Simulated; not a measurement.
Reaction (substitution at a C–S bond): `[SiH3]SCS` + `C=C=N` → `C=C=NCS` + `[SiH3]S`

Calculated with an electronic-structure code (gas phase, PBE0-D4/def2-TZVP geometries, no zero-point term in ΔE). CBS: MP2 limit from def2 TZ/QZ plus the TZ coupled-cluster correction, frozen cores. This one scheme is used for every species. Functionals use def2-TZVPP. B3LYP here is the variant with VWN-RPA as its local correlation; programs differ in this. One conformer a species, not always the lowest.

`[SiH3]SCS`:

Cartesian coordinates in Å:
```
Si 0.986 0.039 -1.337
S 0.612 1.198 0.421
C -0.957 0.462 0.964
S -1.002 -1.335 1.096
H -0.273 -0.113 -2.110
H 1.970 0.850 -2.098
H 1.569 -1.295 -1.058
H -1.191 0.925 1.922
H -1.750 0.717 0.259
H 0.036 -1.449 1.941
```

`C=C=N`:

```xyz
6

C    -0.610    0.723    0.217
C     0.179   -0.304    0.055
N     0.881   -1.298    0.010
H    -0.231    1.636    0.656
H    -1.643    0.671   -0.097
H     1.424   -1.427   -0.841
```

`C=C=NCS`:

```xyz
10

C     1.391    0.292   -1.797
C     0.898    0.059   -0.611
N     0.507   -0.138    0.522
C    -0.855   -0.532    0.819
S    -1.815    0.814    1.546
H     1.857   -0.504   -2.362
H     1.340    1.286   -2.222
H    -1.411   -0.830   -0.076
H    -0.825   -1.370    1.513
H    -1.085    0.923    2.667
```

`[SiH3]S`:

```xyz
6

Si    0.260   -0.132    0.440
S    -0.972    1.066   -0.831
H    -0.341   -1.468    0.684
H     0.343    0.625    1.712
H     1.618   -0.315   -0.130
H    -0.907    0.224   -1.875
```

CCSD(T)/CBS gives +10.9 kJ/mol.

Q: Another level gave +6.1 kJ/mol. Which?
A. r2SCAN-D4/def2-TZVPP
B. B3LYP/def2-TZVPP
C. HF/def2-TZVPP
D. CCSD(T)/def2-TZVPP

A: D. CCSD(T)/def2-TZVPP 6.1, r2SCAN-D4 10.5, B3LYP 1.1, HF/def2-TZVPP -5.0 kJ/mol.

Largest T1 diagnostic among the species: 0.015.

In def2-TZVPP, CCSD(T) changes the Hartree–Fock value by +11.0 kJ/mol (the triples alone add +2.0 kJ/mol) and MP2 changes it by +13.5 kJ/mol. The D4 term adds +7.8 kJ/mol with B3LYP and +4.0 kJ/mol with PBE0; it sums over pairs of atoms, weighted by their polarisabilities, and B3LYP, whose exchange is more repulsive, gets the larger term.

CCSD(T)/CBS has its own doubt, a few kJ/mol and more with outer-core shells, so smaller differences from it don't rank the levels.

Wall-clock times of runs on species here (6 to 10 atoms): PBE0-D4/def2-TZVPP single point (4 runs), 0.6 to 5.5 s each; r2SCAN-D4/def2-TZVPP single point (4 runs), 1.2 to 8.5 s each; PBE0-D4/def2-TZVP relaxation (4 runs), 7.5 to 45 s each; PBE0-D4/def2-TZVP vibrational analysis (3 runs), 15 s to 3.5 min each; CCSD(T)/def2-TZVPP single point (4 runs), 4.2 s to 7.9 min each. They ran on 2 to 4 threads of Arm Neoverse V1 or Arm Neoverse V2 (where recorded). Some hosts were shared, and the program was a development build.
